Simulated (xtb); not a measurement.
C5H7O2 (SMILES CC(=O)C=C(C)[O]), doublet, at a GFN2-xTB geometry; GFN2-xTB with ALPB(water) (xtb 6.7.1).

Starting point, a job that works:

xtb was given this input:
```
$ xtb mol.xyz --gfn 2 --chrg 0 --uhf 1 --alpb water --json

# file mol.xyz
14

C      2.56636558     0.23350474     0.29340626
C      1.14134918    -0.18250923    -0.02622152
O      0.91431250    -1.20721560    -0.66986851
C      0.10363900     0.64782749     0.41822252
C     -1.14751143     0.14875253     0.02773667
C     -2.37558627     0.95372990     0.41639609
O     -1.25186667    -0.89325361    -0.61805565
H      3.17950392    -0.65557475     0.41212215
H      2.59938585     0.84111671     1.19153572
H      2.94708011     0.81008515    -0.54780527
H      0.24581702     1.55015865     0.97993400
H     -2.26541322     1.35016193     1.42097945
H     -3.25531962     0.31990336     0.35332843
H     -2.48015701     1.78006996    -0.28394117
```

It converges to -22.33161 Eh.

Edit:
```diff
-O     -1.25186667    -0.89325361    -0.61805565
+O    -1,25186667   -0.89325361   -0.61805565
```

Task: What does the program do after this edit?

Result: A coordinate of atom 7 has a decimal comma. The run ends without an error, but with the wrong result: -22.31618 Eh against -22.33161 Eh for the correct input (9.68 kcal/mol). Signs: gap 2.53 eV in place of 3.10 eV; gradient norm 0.095 Eh/bohr in place of 0.024 Eh/bohr.

Edit:
```diff
-O     -1.25186667    -0.89325361    -0.61805565
+O    -1.25186667   -0.89325361
```

Task: What does the program do after this edit?

Result: The z coordinate of atom 7 was lost. The program stops before any SCF cycle: `-1- Error: Could not parse coordinates from xyz file`.

Edit:
```diff
-$ xtb mol.xyz --gfn 2 --chrg 0 --uhf 1 --alpb water --json
+$ xtb mol.xyz --gfn 2 --chrg 0 --uhf 1 --json
 # file mol.xyz
-14
+13
```

Task: What happens when this is run?

Result: The first line of the XYZ file counts one atom too few, so the last H atom is not read. The command also lacks `--alpb water`, so this is gas-phase C5H6O2, and the differences below include the loss of solvation (solvation free energy of the correct run: -0.017 Eh). The run ends without an error, but with the wrong result: -21.73207 Eh against -22.33161 Eh for the correct input (376.2 kcal/mol). Signs: gap 0.35 eV in place of 3.10 eV; gradient norm 0.072 Eh/bohr in place of 0.024 Eh/bohr.

Edit:
```diff
 14
-
```

Task: What does the program do after this edit?

Result: The XYZ file lacks its comment line. The program stops before any SCF cycle: `-1- Error: Atom number missmatch in xyz file`.
